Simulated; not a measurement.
The radon ion Rn+, configuration [Hg] 6p5 (the NIST ground configuration).

Calculated with a radial shooting solver on a logarithmic mesh with Libxc functionals: non-relativistic Kohn-Sham, PBEsol, spin-unpolarised, spherical densities, point nucleus; relativity is left out, which matters for an element this heavy.

Energy parts (eV):
| part | energy |
|---|---|
| total | -594985.78 |
| kinetic | 594843.62 |
| electron-nucleus | -1413428.50 |
| Hartree | 234104.19 |
| exchange-correlation | -10505.08 |

Orbitals (lengths in bohr, moments of r in powers of bohr; r(90%) holds 90 % of the orbital's charge):
| orbital | occ. | eigenvalue (eV) | <1/r> | r(90%) | <r^4> | <r> |
|---|---|---|---|---|---|---|
| 1s | 2 | -87246.49 | 85.43 | 0.0313 | 4.308e-07 | 0.01760 |
| 2s | 2 | -14886.27 | 20.19 | 0.113 | 0.00006824 | 0.07385 |
| 2p | 6 | -14365.25 | 20.24 | 0.100 | 0.00004247 | 0.06232 |
| 3s | 2 | -3639.206 | 7.893 | 0.269 | 0.002250 | 0.1850 |
| 3p | 6 | -3388.211 | 7.855 | 0.261 | 0.001967 | 0.1757 |
| 3d | 10 | -2919.117 | 7.798 | 0.235 | 0.001278 | 0.1528 |
| 4s | 2 | -859.7399 | 3.517 | 0.571 | 0.04637 | 0.4004 |
| 4p | 6 | -747.2341 | 3.436 | 0.579 | 0.04865 | 0.4015 |
| 4d | 10 | -538.4898 | 3.272 | 0.595 | 0.05339 | 0.4018 |
| 4f | 14 | -252.5835 | 2.996 | 0.624 | 0.06510 | 0.3993 |
| 5s | 2 | -169.4687 | 1.562 | 1.22 | 0.9652 | 0.8595 |
| 5p | 6 | -129.1106 | 1.464 | 1.30 | 1.247 | 0.9087 |
| 5d | 10 | -61.0635 | 1.234 | 1.56 | 2.592 | 1.061 |
| 6s | 2 | -25.3967 | 0.6188 | 2.96 | 33.28 | 2.062 |
| 6p | 5 | -15.9251 | 0.5273 | 3.49 | 64.70 | 2.401 |

The highest occupied level is 6p at -15.925 eV. Virial ratio -V/T = 2.00024. The density falls to 0.001 e/bohr^3 at r = 4.34 bohr.

Time and hardware: the run behind this needed 0.13 s of wall time on one thread (processor not recorded).
